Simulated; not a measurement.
Dispersion coefficients C6 (hartree bohr^6) between ground-configuration atoms and ions, from the Casimir-Polder integral (3/pi) of alpha_A(iw) alpha_B(iw). All-electron calculation, scalar-relativistic Kohn-Sham, LB94 model potential, spin-unpolarised, spherical densities, finite nucleus; Fermi nuclear charge, rms radius of each element as measured or else 0.836 A^(1/3) + 0.57 fm. Program: a radial shooting solver on a logarithmic mesh with Libxc functionals. Response by self-consistent Sternheimer equations with the Hartree and adiabatic LDA kernel, the relativistic mass of each level held fixed and spin-orbit coupling left out.

C6       Si    Si+    Si2+    Si3+     Si4+     Si5+     Si6+
Si    313.9
Si+   167.9  91.66
Si2+  102.6  56.31   34.66
Si3+  53.71  29.45   18.14   9.511
Si4+  2.817  1.732   1.124  0.6223   0.1267
Si5+  2.316  1.419  0.9194  0.5081   0.1013  0.08113
Si6+  2.033  1.238  0.7995  0.4396  0.08295  0.06647  0.05459

Static polarisabilities (bohr^3): Si ([Ne] 3s2 3p2) 39.33, Si+ ([Ne] 3s2 3p1) 17.98, Si2+ ([Ne] 3s2) 10.65, Si3+ ([Ne] 3s1) 5.658, Si4+ ([Ne]) 0.1699, Si5+ ([He] 2s2 2p5) 0.1419, Si6+ ([He] 2s2 2p4) 0.1276. The combination rule 2 Ca Cb / ((alpha_b/alpha_a) Ca + (alpha_a/alpha_b) Cb) gives 29.52 for Si+-Si3+, against 29.45 from the integral.

Timing: 7 timed runs behind this needed 0.18 to 3.9 s of wall time each (median 0.22 s), on one thread (processor not recorded).
